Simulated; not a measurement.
Reaction (cleavage of the B–Ge bond): `F[BH][GeH2][SH]` + `C=N` → `C=NBF` + `[SH][GeH3]`

Computed with an electronic-structure code on PBE0-D4/def2-TZVP structures; ΔE is electronic, products minus reactants. CBS: MP2 limit from def2 TZ/QZ plus the TZ coupled-cluster correction, frozen cores. This one scheme is used for every species. DFT in def2-TZVPP. B3LYP here is the variant with VWN-RPA as its local correlation; programs differ in this. For Ge outer-core shells are correlated without core-valence functions, which leaves a few kJ/mol of doubt a bond. Scalar relativity is left out up to krypton. One conformer a species, not always the lowest.

CCSD(T)/CBS gives -100.3 kJ/mol.

Q: Another level gave -111.6 kJ/mol. Which?
A. MP2/def2-TZVPP
B. B2PLYP/def2-TZVPP
C. B3LYP/def2-TZVPP
D. LDA (SPW92)/def2-TZVPP

A: B. B2PLYP -111.6, B3LYP -116.0, MP2/def2-TZVPP -105.9, LDA (SPW92) -126.8 kJ/mol.

Largest T1 diagnostic among the species: 0.014.

At CCSD(T), def2-SVP lies −21.8 kJ/mol from the extrapolated value and def2-TZVPP −0.3 kJ/mol. In def2-TZVPP, CCSD(T) changes the Hartree–Fock value by +11.6 kJ/mol (the triples alone add +1.0 kJ/mol) and MP2 changes it by +6.3 kJ/mol.

CCSD(T)/CBS has its own doubt, a few kJ/mol and more with outer-core shells, so smaller differences from it don't rank the levels.

Wall times of runs on species here (5 to 8 atoms): CCSD(T)/def2-SVP single point (4 runs), 0.6 to 3.8 s each; PBE0-D4/def2-TZVPP single point (4 runs), 0.8 to 2.4 s each; CCSD(T)/def2-TZVPP single point (4 runs), 2.5 to 78 s each; PBE0-D4/def2-TZVP vibrational analysis (4 runs), 11 to 81 s each. They ran on 2 to 4 threads of Arm Neoverse V1 (where recorded). Some hosts were shared, and the program was a development build.
